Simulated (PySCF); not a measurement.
# C₆ coefficients of unlike pairs at UHF

Calculated with PySCF 2.14 from the dipole response of each species, C₆(A,B) = (3/π) ∫ α_A(iu) α_B(iu) du, in atomic units, from isotropic polarisabilities. For ions this is the dispersion term alone; charge-induced terms of lower order in 1/R come first.

```csv
species,configuration,basis,relativity,α (bohr³),C₆ (like pair)
At⁻,[Rn] (1S),"aug-cc-pVTZ-PP with one added diffuse shell each of d, f type with ECP60MDF (6s5p5d3f)",core potential,74.58,1157
Ti²⁺,[Ar] 3d2 (3F),dyall-av2z (16s12p7d2f),none,4.156,12.59
C,[He] 2s2 2p2 (3P),aug-cc-pwCVDZ (5s4p2d),none,11.59,45.30
Ni,[Ar] 3d8 4s2 (3F),aug-cc-pVDZ (7s6p4d2f),none,64.86,568.5
```

Task: Estimate C₆ for C with At⁻.

Result: The integral gives 224.2. The combination rule 2 C_A C_B / (C_A α_B/α_A + C_B α_A/α_B) gives 222.4 and the geometric mean 228.9.

No spin-orbit coupling is included.

The other pairs:

| pair | C₆ |
| --- | --- |
| Ti²⁺, At⁻ | 102.9 |
| Ni, At⁻ | 792.7 |
| Ni, Ti²⁺ | 64.08 |
| Ni, C | 147.2 |
| C, Ti²⁺ | 22.05 |
